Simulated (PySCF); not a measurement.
H3O4P, charge +1, doublet, geometry from GFN2-xTB (a state made from the parent by changing its charge; the spin is typed, not shown lowest); M062X/6-31G, IEF-PCM(n-hexane) (PySCF).

PySCF was given this input:
```python
from pyscf import gto, scf, dft, solvent

mol = gto.Mole()
mol.atom = '''
    O     0.560092   -0.027472    1.431516
    P     0.036919   -0.004778   -0.027295
    O     1.183338   -0.001208   -1.028308
    O    -0.883078   -1.236457   -0.228002
    O    -0.824006    1.274914   -0.217024
    H     1.072586    0.706419    1.788332
    H    -0.575680   -2.126951   -0.025647
    H    -1.341446    1.413981   -1.018716
'''
mol.basis = '6-31g'
mol.charge = 1
mol.spin = 1
mol.verbose = 4
mol.build()

mf = dft.UKS(mol)
mf.xc = 'm062x'
mf = mf.PCM()
mf.with_solvent.method = 'IEF-PCM'
mf.with_solvent.eps = 1.8819
mf.with_solvent.vdw_scale = 1.1
mf.kernel()
```

The log (banner, timings and long lists left out):

```
PySCF version 2.14.0

[INPUT] verbose = 4
[INPUT] num. atoms = 8
[INPUT] num. electrons = 49
[INPUT] charge = 1
[INPUT] spin (= nelec alpha-beta = 2S) = 1
[INPUT] symmetry False subgroup None
[INPUT] Mole.unit = angstrom
[INPUT] Symbol           X                Y                Z      unit          X                Y                Z       unit  Magmom
[...]
nuclear repulsion = 282.104455338462
number of shells = 33
number of NR pGTOs = 146
number of NR cGTOs = 55
basis = 6-31g
ecp = {}

******** <class 'pyscf.solvent._attach_solvent.PCMUKS'> ********
method = PCMUKS
initial guess = minao
damping factor = 0
level_shift factor = 0
DIIS = <class 'pyscf.scf.diis.CDIIS'>
diis_start_cycle = 1
diis_space = 8
diis_damp = 0
SCF conv_tol = 1e-09
SCF conv_tol_grad = None
SCF max_cycles = 50
direct_scf = True
direct_scf_tol = 1e-13
number electrons alpha = 25  beta = 24
XC library pyscf.dft.libxc version 7.1.2
    S. Lehtola, C. Steigemann, M. J. T. Oliveira, and M. A. L. Marques,  SoftwareX 7, 1–5 (2018)
XC functionals = m062x
    Y. Zhao and D. G. Truhlar,  Theor. Chem. Acc. 120, 215 (2008)
    Y. Zhao and D. G. Truhlar,  Theor. Chem. Acc. 120, 215 (2008)
radial grids:
    Treutler-Ahlrichs [JCP 102, 346 (1995); DOI:10.1063/1.469408] (M4) radial grids

becke partition: Becke, JCP 88, 2547 (1988); DOI:10.1063/1.454033
pruning grids: <function nwchem_prune>
grids dens level: 3
symmetrized grids: False
atomic radii adjust function: <function treutler_atomic_radii_adjust>
small_rho_cutoff = 0
******** <class 'pyscf.solvent.pcm.PCM'> (In testing) ********

WARN: PCM is an experimental feature. It is still in testing.
Features and APIs may be changed in the future.

lebedev_order = 29 (302 grids per sphere)
eps = 1.8819
frozen = False
Set gradient conv threshold to 3.16228e-05
tot grids = 104936
PCM E_diel = -0.000388277688531479
Solvent Energy = -0.000388277688531479
init E= -645.082094939514

PCM E_diel = -0.0725136407268262
Solvent Energy = -0.0725136407268262
cycle= 1 E= -643.18462256649  delta_E=  1.9  |g|= 0.555  |ddm|= 2.12
PCM E_diel = -0.0613529621827299
Solvent Energy = -0.0613529621827299
cycle= 2 E= -643.249513301658  delta_E= -0.0649  |g|= 0.52  |ddm|= 1.25
PCM E_diel = -0.0645647498073543
Solvent Energy = -0.0645647498073543
cycle= 3 E= -643.357820142952  delta_E= -0.108  |g|= 0.0579  |ddm|= 0.519
PCM E_diel = -0.0644949085448393
Solvent Energy = -0.0644949085448393
cycle= 4 E= -643.361131458511  delta_E= -0.00331  |g|= 0.051  |ddm|= 0.107
[...]
Solvent Energy = -0.0644501885225846
cycle= 14 E= -643.363740416452  delta_E= -5.94e-08  |g|= 7.21e-05  |ddm|= 0.000486
PCM E_diel = -0.0644502926512371
Solvent Energy = -0.0644502926512371
cycle= 15 E= -643.363740452792  delta_E= -3.63e-08  |g|= 6.84e-05  |ddm|= 0.000294
PCM E_diel = -0.0644502794850252
Solvent Energy = -0.0644502794850252
cycle= 16 E= -643.363740502018  delta_E= -4.92e-08  |g|= 6.78e-05  |ddm|= 0.000395
PCM E_diel = -0.0644503121502337
Solvent Energy = -0.0644503121502337
cycle= 17 E= -643.36374060307  delta_E= -1.01e-07  |g|= 6.66e-05  |ddm|= 0.00082
PCM E_diel = -0.0644504446237303
Solvent Energy = -0.0644504446237303
cycle= 18 E= -643.363741211429  delta_E= -6.08e-07  |g|= 6.12e-05  |ddm|= 0.00524
PCM E_diel = -0.0644512999436608
Solvent Energy = -0.0644512999436608
cycle= 19 E= -643.363743345454  delta_E= -2.13e-06  |g|= 8.7e-05  |ddm|= 0.0265
PCM E_diel = -0.0644511181205186
Solvent Energy = -0.0644511181205186
cycle= 20 E= -643.363743085219  delta_E= 2.6e-07  |g|= 5.78e-05  |ddm|= 0.00458
PCM E_diel = -0.0644511314689632
Solvent Energy = -0.0644511314689632
cycle= 21 E= -643.363743175114  delta_E= -8.99e-08  |g|= 5.42e-05  |ddm|= 0.00148
PCM E_diel = -0.0644513931469504
Solvent Energy = -0.0644513931469504
cycle= 22 E= -643.363743605546  delta_E= -4.3e-07  |g|= 4.85e-05  |ddm|= 0.00848
PCM E_diel = -0.064451398938794
Solvent Energy = -0.064451398938794
cycle= 23 E= -643.363743789917  delta_E= -1.84e-07  |g|= 3.05e-05  |ddm|= 0.00483
PCM E_diel = -0.0644518157583889
Solvent Energy = -0.0644518157583889
cycle= 24 E= -643.363744027388  delta_E= -2.37e-07  |g|= 3.64e-05  |ddm|= 0.00952
PCM E_diel = -0.0644519377183274
Solvent Energy = -0.0644519377183274
cycle= 25 E= -643.363744092529  delta_E= -6.51e-08  |g|= 1.6e-05  |ddm|= 0.00557
PCM E_diel = -0.0644519780999047
Solvent Energy = -0.0644519780999047
cycle= 26 E= -643.363744104717  delta_E= -1.22e-08  |g|= 1.16e-05  |ddm|= 0.00278
PCM E_diel = -0.0644519967435162
Solvent Energy = -0.0644519967435162
cycle= 27 E= -643.363744105862  delta_E= -1.14e-09  |g|= 3.92e-06  |ddm|= 0.000976
PCM E_diel = -0.0644520003218876
Solvent Energy = -0.0644520003218876
cycle= 28 E= -643.363744105886  delta_E= -2.43e-11  |g|= 5.4e-07  |ddm|= 1.07e-05
PCM E_diel = -0.0644520015730255
Solvent Energy = -0.0644520015730255
Extra cycle  E= -643.363744105888  delta_E= -2.27e-12  |g|= 3.92e-07  |ddm|= 1.31e-06
converged SCF energy = -643.363744105888  <S^2> = 0.75365993  2S+1 = 2.0036566
```
